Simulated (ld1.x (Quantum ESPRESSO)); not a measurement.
# Re: RRKJ pseudisation with BP86, scalar-relativistic reference atom.

ld1.x (Quantum ESPRESSO) 7.5 was run on this input:

```
&input
   title='Re', zed=75., rel=1, dft='BP', iswitch=3,
   config='[Xe] 4f14 5d5 6s2 6p0',
   nld=3, rlderiv=2.45, eminld=-5.0, emaxld=5.0, deld=0.02
 /
 &inputp
   pseudotype=2, tm=.false., rho0=0.001, lloc=1,
   nlcc=.true., new_core_ps=.true.,
   file_pseudopw='Re.UPF', file_wfcaegen='ae.wfc', file_wfcncgen='nc.wfc', file_beta='beta', file_chi='chi'
 /
3
6S  1  0   2.00   0.00  2.25  2.25  0.0
5D  3  2   5.00   0.00  2.20  2.20  0.0
5P  2  1   6.00   0.00  1.75  1.75  0.0
 &test
   configts(1)='5p6 5d5 6s2 6p0'
 /
```

Command:

```bash
ld1.x < Re.in > Re.out
```

Output (shortened: banner, matrices, multipoles, cross overlaps and the repeated all-electron block are left out):

```
[... start of the log left out ...]
     s(3S/3S) =  1.000000  <r> =   0.1974  <r2> =    0.0445  r(max) =   0.1818
     s(3P/3P) =  1.000000  <r> =   0.1979  <r2> =    0.0454  r(max) =   0.1795
     s(4S/4S) =  1.000000  <r> =   0.4405  <r2> =    0.2190  r(max) =   0.4148
     s(4P/4P) =  1.000000  <r> =   0.4685  <r2> =    0.2497  r(max) =   0.4306
     s(3D/3D) =  1.000000  <r> =   0.1792  <r2> =    0.0376  r(max) =   0.1470
     s(5S/5S) =  1.000000  <r> =   1.0352  <r2> =    1.2040  r(max) =   0.9347
     s(5P/5P) =  1.000000  <r> =   1.2078  <r2> =    1.6544  r(max) =   1.0592
     s(4D/4D) =  1.000000  <r> =   0.5000  <r2> =    0.2895  r(max) =   0.4415
     s(4F/4F) =  1.000000  <r> =   0.5805  <r2> =    0.4192  r(max) =   0.4148
     s(5D/5D) =  1.000000  <r> =   1.9330  <r2> =    4.5488  r(max) =   1.4298
     s(6S/6S) =  1.000000  <r> =   3.0592  <r2> =   10.6906  r(max) =   2.5728
     s(6P/6P) =  1.000000  <r> =   4.6359  <r2> =   25.4282  r(max) =   3.6057

     ------------------------ End of All-electron run ------------------------

     --------------------- Generating NC pseudopotential ---------------------

      Generating local pot.: lloc=1, matching radius rcloc =   1.7500

      Computing core charge for nlcc:

       r > 0.89 : true rho core
      Core charge pseudized with two Bessel functions
      Integrated core pseudo-charge :  24.96
     Message from routine compute phi:
     negative determinant

      ld=   0.277690 f2ae  0.675377 faenor  0.227743
           0        1276        1275   100.23444443975541

 %%%%%%%%%%%%%%%%%%%%%%%%%%%%%%%%%%%%%%%%%%%%%%%%%%%%%%%%%%%%%%%%%%%%%%%%%%%%%%
     Error in routine compute_chi (1):
     n is too large
 %%%%%%%%%%%%%%%%%%%%%%%%%%%%%%%%%%%%%%%%%%%%%%%%%%%%%%%%%%%%%%%%%%%%%%%%%%%%%%

     stopping ...
```

The run stopped because the Bessel-function wave could not be built (negative determinant in compute_phi), and the routine for χ then failed on it.

The run took about 0.15 s on one core of a shared server CPU.
